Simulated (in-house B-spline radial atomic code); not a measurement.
Configurations of the meitnerium ion Mt⁷⁺, with energies counted from [Rn] 5f14 6d2. All numbers are computed (Dirac-Hartree-Fock, average of configuration; Fermi nucleus of rms radius 6.01962 fm) with a radial B-spline atomic code at the basis-set limit, not measured. Energies include first-order Breit, QED and recoil terms.

Occupations are held fixed; configurations that lie above the ionisation limit could autoionise.

```tsv
configuration	E - E(ref) (eV)	highest orbital	its <r> (bohr)
[Rn] 5f14 6d1 10g1	82.807	10g7/2	16.39
[Xe] 4f14 5d10 5f14 6s2 6p5 6d2 6f1	97.946	6f7/2	2.381
[Rn] 5f13 6d2 8s1	102.14	8s1/2	3.499
[Rn] 5f13 5g1 6d2	113.45	5g7/2	3.056
[Xe] 4f14 5d10 5f14 6s2 6p5 6d2 8g1	136.56	8g7/2	9.801
[Xe] 4f13 5d10 5f14 6s2 6p6 6d2 8g1	973.62	8g7/2	9.708
```

(1) Order these further configurations by energy, lowest first.
A. [Rn] 5f14 6d1 10f1
B. [Xe] 4f14 5d10 5f14 6s2 6p5 6d2 7s1
C. [Xe] 4f14 5d10 5f14 6s2 6p5 6d2 9g1
D. [Xe] 4f13 5d10 5f14 6s2 6p6 6d2 10g1
E. [Rn] 5f13 6d2 9g1

(2) How far above the reference does [Xe] 4f13 5d10 5f14 6s2 6p6 6d2 10s1 lie?

(3) How far above the reference does [Rn] 5f14 6d1 9p1 lie?

## Answers

(1) B (67.228 eV), A (78.827 eV), E (138.32 eV), C (139.62 eV), D (978.91 eV).

(2) 966.24 eV; its least bound orbital is 10s1/2 with <r> = 7.489 bohr.

(3) 65.096 eV; its least bound orbital is 9p3/2 with <r> = 6.179 bohr.

Timing: 14 timed runs behind this took 1.9 to 2.6 s of wall time each (median 2.2 s), on one thread (processor not recorded).
